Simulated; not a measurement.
`CB(O)[SiH2][SiH3]` + HI → `CB(O)[SiH2]I` + SiH₄  (cleavage of the Si–Si bond)

Calculated with an electronic-structure code (gas phase, PBE0-D4/def2-TZVP geometries, no zero-point term in ΔE). CBS: MP2 limit from def2 TZ/QZ plus the TZ coupled-cluster correction, frozen cores. This one scheme is used for every species. DFT in def2-TZVPP. Elements past krypton have def2 core potentials. For I outer-core shells are correlated without core-valence functions, which leaves a few kJ/mol of doubt a bond. One conformer a species, not always the lowest.

`CB(O)[SiH2][SiH3]`:

Cartesian coordinates in Å:
```
C -1.147 1.358 -1.178
B 0.238 1.162 -0.481
O 0.889 2.269 -0.039
Si 1.034 -0.695 -0.186
Si -0.215 -1.866 1.411
H -1.931 0.820 -0.632
H -1.141 0.922 -2.183
H -1.435 2.410 -1.254
H 1.737 2.088 0.375
H 2.447 -0.613 0.300
H 1.036 -1.501 -1.442
H -1.629 -1.986 0.959
H -0.207 -1.134 2.707
H 0.322 -3.234 1.643
```

HI:

Cartesian coordinates in Å:
```
I 0.342 -0.716 -0.135
H -0.342 0.716 0.135
```

`CB(O)[SiH2]I`:

Z-matrix (Å, degrees):
```
C
B 1 1.560
H 1 1.096 2 110.1
H 1 1.092 2 112.7 3 -121.3
H 1 1.095 2 110.9 3 116.4
O 2 1.356 1 118.7 3 116.7
Si 2 2.040 1 121.1 3 -65.0
H 6 0.961 2 114.9 1 -179.8
I 7 2.462 2 105.6 1 -76.9
H 7 1.491 2 113.9 1 166.9
H 7 1.486 2 115.2 1 40.7
```

SiH₄:

Cartesian coordinates in Å:
```
Si 0.000 0.000 0.000
H -0.697 0.711 -1.101
H -0.843 0.031 1.221
H 1.297 0.667 0.277
H 0.243 -1.410 -0.398
```

CCSD(T)/CBS gives -85.9 kJ/mol.

Another level gave -78.0 kJ/mol. Which?
A. r2SCAN-D4/def2-TZVPP
B. MP2/def2-TZVPP
C. PBE-D4/def2-TZVPP
D. B2PLYP/def2-TZVPP

A. r2SCAN-D4 -78.0, PBE-D4 -69.9, MP2/def2-TZVPP -92.5, B2PLYP -84.8 kJ/mol.

Largest T1 diagnostic among the species: 0.014.

In def2-TZVPP, CCSD(T) changes the Hartree–Fock value by +19.6 kJ/mol (the triples alone add +1.3 kJ/mol) and MP2 changes it by +5.7 kJ/mol. From PBE to PBE0 (25 % exact exchange), in def2-TZVPP and without D4, ΔE moves by −5.6 kJ/mol.

CCSD(T)/CBS has its own doubt, a few kJ/mol and more with outer-core shells, so smaller differences from it don't rank the levels.

Wall times of runs on species here (2 to 14 atoms): PBE-D4/def2-TZVPP single point (4 runs), 0.4 to 2.4 s each on 2 to 4 threads; PBE0-D4/def2-TZVPP single point (4 runs), 0.35 to 3 s each on 2 to 4 threads; r2SCAN-D4/def2-TZVPP single point (4 runs), 0.8 to 3.6 s each on 2 to 4 threads; PBE0-D4/def2-TZVP vibrational analysis (2 runs), 3.6 to 9 s each on 2 threads; PBE0-D4/def2-TZVP relaxation (4 runs), 2 to 38 s each on 2 to 4 threads; CCSD(T)/def2-TZVPP single point (4 runs), 0.8 s to 7.2 min each on 2 to 4 threads. They ran on Intel Xeon Platinum 8488C or Intel Xeon Platinum 8559C (where recorded). Some hosts were shared, so the times are rough. The program was a development build.
